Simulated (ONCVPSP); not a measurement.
## Logarithmic derivatives: barium, ONCV

```json
{
  "Element": "Ba",
  "Generator": "ONCVPSP 4.0.1",
  "Type": "optimised norm-conserving Vanderbilt (ONCV)",
  "Functional": "LDA (Perdew-Wang 92)",
  "Relativity": "scalar-relativistic",
  "Frozen core": "[Kr] 4d10",
  "Valence charge": "10",
  "Reference configuration": "5s2 5p6 6s1.75 (charge +0.25)",
  "Partial waves": "5s+6s: rc 2.70 bohr, ncon 4, nbas 7, qcut 4.2 1/bohr, 2 projectors; 5p: rc 2.60 bohr, ncon 4, nbas 9, qcut 5.1 1/bohr, 2 projectors, debl 4 Ha; d scattering state at 0.17 Ha: rc 2.45 bohr, ncon 3, nbas 7, qcut 4.5 1/bohr, local",
  "Local potential": "the d channel",
  "Core correction": "Teter function, fcfact 6, rcfact 1.65"
}
```

In the d channel the program set the typed energies aside and used 0.050 Ha.

The phase is arctan(r·R′/R) of the radial function R(r), unwrapped; energies in Ha, scanned from -3 to 5 Ha. A pole is an energy at which the radial function vanishes at the test radius. The pseudo phase is shifted by a multiple of π to meet the all-electron one at the reference energy, and phase errors are pseudo minus all-electron; the curves can meet again beyond the range given. Levels narrower than the energy grid can be missing from the lists of poles.

```json
{"channel": "s", "radius (bohr)": "2.74", "reference energy (Ha)": "-0.16", "poles, all-electron": "-1.15, 2.30", "poles, pseudo": "-1.15, 2.10, 4.34", "unbroken range about the reference energy with phases within 0.05 rad": "below 2.5", "phase error 1 Ha above the reference energy (rad)": "-0.007"}
{"channel": "p", "radius (bohr)": "2.64", "reference energy (Ha)": "-0.74", "poles, all-electron": "-0.39, 3.40", "poles, pseudo": "-0.40, 3.40", "unbroken range about the reference energy with phases within 0.05 rad": "below 0.8", "phase error 1 Ha above the reference energy (rad)": "-0.009"}
{"channel": "d", "radius (bohr)": "2.49", "reference energy (Ha)": "0.05", "poles, all-electron": "0.98", "poles, pseudo": "0.95, 4.83", "unbroken range about the reference energy with phases within 0.05 rad": "below 1.8", "phase error 1 Ha above the reference energy (rad)": "-0.009"}
```

Phases in the s channel:

| E (Ha) | all-electron | pseudo |
| --- | --- | --- |
| -2.98 | 1.357 | 1.357 |
| -2.54 | 1.320 | 1.320 |
| -2.10 | 1.248 | 1.248 |
| -1.66 | 0.961 | 0.960 |
| -1.22 | -1.487 | -1.487 |
| -0.78 | -1.782 | -1.782 |
| -0.34 | -1.995 | -1.995 |
| 0.10 | -2.602 | -2.603 |
| 0.54 | -3.999 | -4.006 |
| 0.98 | -4.437 | -4.444 |
| 1.42 | -4.582 | -4.591 |
| 1.86 | -4.658 | -4.674 |
| 2.30 | -4.712 | -4.744 |
| 2.74 | -4.760 | -4.847 |
| 3.18 | -4.814 | -5.627 |
| 3.62 | -4.899 | -7.678 |
| 4.06 | -5.103 | -7.812 |
| 4.50 | -6.271 | -7.875 |
| 4.94 | -7.458 | -7.935 |

The ONCVPSP run behind this needed 3.9 s of wall time on one thread (processor not recorded).
